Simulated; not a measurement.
Consider the substitution at a C–O bond: `CC(C)[O][Ga]([SH])[CH](C)C` + `CC(C)[O][Cd][OH]` → `CC(C)[O][Cd][O]C(C)C` + `C[CH](C)[Ga]([OH])[SH]`.

Isolated molecules relaxed with PBE0-D4/def2-TZVP; ΔE leaves out vibrations. CBS: MP2 limit from def2 TZ/QZ plus the TZ coupled-cluster correction, frozen cores. DFT in def2-TZVPP. B3LYP here is the variant with VWN-RPA as its local correlation; programs differ in this. Elements past krypton have def2 core potentials. For Cd, Ga outer-core shells are correlated without core-valence functions, which leaves a few kJ/mol of doubt a bond. Scalar relativity is left out up to krypton. One conformer a species, not always the lowest.

`CC(C)[O][Ga]([SH])[CH](C)C`:

Cartesian coordinates in Å:
```
C 2.227 1.293 1.593
C 0.944 0.545 1.286
C 0.105 0.326 2.531
O 1.284 -0.699 0.712
Ga 0.408 -1.461 -0.645
S 1.286 -3.439 -1.058
C -1.083 -0.608 -1.633
C -2.240 -0.235 -0.713
C -0.590 0.597 -2.430
H 2.810 1.442 0.682
H 2.834 0.714 2.294
H 2.016 2.269 2.037
H 0.357 1.151 0.576
H -0.152 1.276 3.007
H 0.659 -0.285 3.248
H -0.824 -0.196 2.288
H 0.447 -3.686 -2.078
H -1.430 -1.372 -2.338
H -2.638 -1.097 -0.171
H -1.944 0.512 0.028
H -3.066 0.196 -1.292
H -0.199 1.382 -1.777
H 0.200 0.334 -3.139
H -1.413 1.038 -3.006
```

`CC(C)[O][Cd][OH]`:

Cartesian coordinates in Å:
```
C -0.928 -1.218 1.434
C -0.485 -0.589 0.125
C 1.012 -0.749 -0.083
O -0.882 0.758 0.154
Cd -0.202 2.066 -1.142
O 0.285 3.457 -2.434
H -0.412 -0.741 2.271
H -2.001 -1.081 1.571
H -0.708 -2.289 1.451
H -1.000 -1.116 -0.697
H 1.312 -1.800 -0.072
H 1.320 -0.337 -1.053
H 1.559 -0.225 0.706
H 1.131 3.863 -2.231
```

`CC(C)[O][Cd][O]C(C)C`:

```xyz
23

C     1.409    1.893    1.399
C     1.654    2.319   -0.038
C     0.571    3.264   -0.528
O     1.811    1.219   -0.889
Cd    0.315   -0.042   -1.132
O    -1.115   -1.310   -1.610
C    -1.441   -2.347   -0.728
C    -0.279   -3.304   -0.523
C    -1.964   -1.819    0.597
H     1.393    2.747    2.081
H     0.438    1.386    1.484
H     2.187    1.200    1.728
H     2.614    2.859   -0.071
H     0.519    4.174    0.078
H     0.754    3.547   -1.566
H    -0.412    2.776   -0.473
H    -2.257   -2.905   -1.214
H     0.544   -2.795   -0.003
H    -0.565   -4.169    0.082
H     0.093   -3.660   -1.486
H    -2.786   -1.120    0.430
H    -2.318   -2.624    1.246
H    -1.165   -1.290    1.136
```

`C[CH](C)[Ga]([OH])[SH]`:

Z-matrix (Å, degrees):
```
C
C 1 1.524
H 1 1.096 2 110.7
H 1 1.094 2 111.6 3 -119.2
H 1 1.093 2 112.3 3 120.2
C 2 1.524 1 112.1 3 58.0
Ga 2 1.978 1 111.3 3 -175.7
H 2 1.098 1 108.3 3 -61.4
H 6 1.093 2 112.4 1 -176.8
H 6 1.094 2 111.7 1 62.1
H 6 1.096 2 110.7 1 -57.0
O 7 1.793 2 124.7 1 -150.7
S 7 2.202 2 123.9 1 29.2
H 12 0.959 7 114.2 2 1.3
H 13 1.344 7 92.1 2 179.1
```

Problem. Is it downhill or uphill in electronic energy at CCSD(T)/CBS, and by how much? (An estimate is asked.)

Solution. The calculation gave: Downhill: ΔE = -7.9 kJ/mol.

Problem. What do these levels give: r2SCAN-D4, B3LYP-D4, ωB97X-V, B2PLYP, PBE, PBE0, HF/def2-TZVPP, SCS-MP2/def2-TZVPP, CCSD/def2-TZVPP, CCSD(T)/def2-TZVPP, MP2/CBS(def2), CCSD/CBS(def2)? (Best estimate.)

Solution. Computed: r2SCAN-D4 -14.8, B3LYP-D4 -8.4, ωB97X-V -9.5, B2PLYP -9.0, PBE -13.5, PBE0 -12.3, HF/def2-TZVPP -6.0, SCS-MP2/def2-TZVPP -7.2, CCSD/def2-TZVPP -7.8, CCSD(T)/def2-TZVPP -9.4, MP2/CBS(def2) -7.2, CCSD/CBS(def2) -6.4 kJ/mol.

Largest T1 diagnostic among the species: 0.016.

Wall-clock times of runs on species here (14 to 24 atoms): r2SCAN-D4/def2-TZVPP single point (4 runs), 3.2 to 7.5 s each on one NVIDIA H100 GPU, with 2 to 4 threads; B3LYP-D4/def2-TZVPP single point (4 runs), 2.8 to 13 s each on one NVIDIA H100 GPU, with 2 to 4 threads; PBE0-D4/def2-TZVPP single point (4 runs), 2.8 to 9.5 s each on one NVIDIA H100 GPU, with 2 to 4 threads; CCSD(T)/def2-TZVPP single point (4 runs), 14 s to 5.2 min each on one NVIDIA H100 GPU, with 2 to 4 threads; PBE0-D4/def2-TZVP relaxation (4 runs), 51 to 91 s each on one NVIDIA H100 GPU, with 2 to 4 threads; PBE0-D4/def2-TZVP vibrational analysis, 2.1 min on one NVIDIA H100 GPU, with 2 threads. The processor was AMD EPYC 7R13 (where recorded). Some hosts and some GPUs were shared, and the program was a development build.
